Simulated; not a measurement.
Values are calculated unless marked as measured or tabulated.
The aluminium ion Al+, configuration [Ne] 3s2.

Level of theory: non-relativistic Kohn-Sham, LDA (Slater exchange, Perdew-Wang correlation), spin-polarised, spherical densities, point nucleus (a radial shooting solver on a logarithmic mesh with Libxc functionals).

Energy parts (hartree):
total: -241.09620
kinetic: 240.46429
electron-nucleus: -573.19926
Hartree: 108.88921
exchange-correlation: -17.25043

Orbitals (lengths in bohr, moments of r in powers of bohr; <r^-3> diverges for s and p1/2; r(90%) holds 90 % of the orbital's charge):
| orbital | occ. | eigenvalue (hartree) | <r^-3> | <r> | r(90%) | <1/r> |
|---|---|---|---|---|---|---|
| 1s | 2 | -55.46912 | - | 0.1210 | 0.216 | 12.53 |
| 2s | 2 | -4.24202 | - | 0.6306 | 0.999 | 2.322 |
| 2p | 6 | -2.87164 | 35.56 | 0.6044 | 1.02 | 2.207 |
| 3s | 2 | -0.54720 | - | 2.372 | 3.58 | 0.5694 |

The highest occupied level is 3s at -14.890 eV. Summed over all electrons, <r^2> = 16.77 bohr^2, which gives a Langevin (diamagnetic) susceptibility term of -13.3 x 10^-6 cm^3/mol.

Run time: the run behind this took 0.08 s of wall time on one thread (processor not recorded).
